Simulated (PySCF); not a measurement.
Species: C5H8NP.
InChI=1S/C5H8NP/c1-2-4-7-5-3-6/h2,4,7H,5H2,1H3/b4-2+

Method: PySCF, TDDFT B3LYP/def2-SVPD, vertical, gas phase, core orbitals frozen in the response. The structure is a single PBE0-D3(BJ)/def2-SVP conformer in the gas phase; no vibrational or solvent corrections.

Computed states:

```tsv
state	E (eV)	f
S1	5.34	0.031
S2	6.12	0.0020
S3	6.44	0.243
S4	6.56	0.077
S5	6.64	0.034
S6	6.84	0.043
S7	7.07	0.021
S8	7.13	0.046
S9	7.21	0.033
S10	7.32	0.029
```

Broadening: Gaussians 0.5 eV wide at half height, area fixed by f = 4.319×10⁻⁹ ∫ε dν̃. The width is an assumption, not a result. The curve ends short of the highest state used, and states not computed would add to its high-energy end.

Q: What does the envelope look like, and where are its maxima?

A: 
| λ (nm) | ε (L mol⁻¹ cm⁻¹) |
| --- | --- |
| 184.6 | 13319 |
| 186.1 | 15293 |
| 187.7 | 17162 |
| 189.3 | 18445 |
| 190.8 | 18879 |
| 192.4 | 18414 |
| 193.9 | 17160 |
| 195.5 | 15143 |
| 197.0 | 12866 |
| 198.6 | 10315 |
| 200.1 | 8036 |
| 201.7 | 5897 |
| 203.3 | 4150 |
| 204.8 | 2882 |
| 206.4 | 1890 |
| 207.9 | 1244 |
| 209.5 | 790 |
| 211.0 | 531 |
| 212.6 | 384 |
| 214.2 | 334 |
| 215.7 | 354 |
| 217.3 | 430 |
| 218.8 | 541 |
| 220.4 | 694 |
| 221.9 | 858 |
| 223.5 | 1045 |
| 225.0 | 1218 |
| 226.6 | 1386 |
| 228.2 | 1526 |
| 229.7 | 1620 |
| 231.3 | 1674 |
| 232.8 | 1678 |
| 234.4 | 1636 |
| 235.9 | 1557 |
| 237.5 | 1438 |
| 239.0 | 1303 |
| 240.6 | 1145 |
| 242.2 | 983 |
| 243.7 | 833 |
| 245.3 | 684 |
| 246.8 | 557 |
| 248.4 | 439 |
| 249.9 | 345 |
| 251.5 | 262 |
| 253.0 | 199 |
| 254.6 | 146 |
| 256.2 | 105 |
| 257.7 | 76 |
| 259.3 | 53 |
| 260.8 | 38 |
| 262.4 | 26 |
| 263.9 | 18 |
| 265.5 | 12 |
| 267.1 | 8 |
| 268.6 | 5 |
| 270.2 | 3 |

Maxima: 232 nm (5.34 eV), ε about 1700, made up of S1 (100%); 191 nm (6.50 eV), ε about 19000, made up of S3 (67%) and S4 (21%) (ε in L mol⁻¹ cm⁻¹; maxima over ε = 5, shares over 10%).

Q: On this curve, what absorbance would a 10⁻³ mol/L sample give at 254 nm over a 1 cm path?

A: 254 nm is 4.881 eV, where ε is about 160 L mol⁻¹ cm⁻¹, so A = ε c l ≈ 0.16 (Beer–Lambert, with the gas-phase spectrum and the assumed width).

Q: What would ε be at 6.50 eV, the highest of these maxima, with half the width (0.25 eV)?

A: About 31300 L mol⁻¹ cm⁻¹ against 18900, a factor of about 1.7; a lone state at its own centre would give exactly 2.

Q: Coming from long wavelengths, where does ε first pass 100 L mol⁻¹ cm⁻¹?

A: At about 256 nm (4.83 eV), 0.50 eV below S1.

All these states lie below the vertical ionisation energy of 9.29 eV (ΔSCF).

On one thread, Arm Neoverse V2 (aarch64), no GPU, shared host with 96 logical CPUs at a one-minute load of 41, this took 2.5 min (with the writing of density and orbital grids) and 0.87 GiB of memory at its peak.
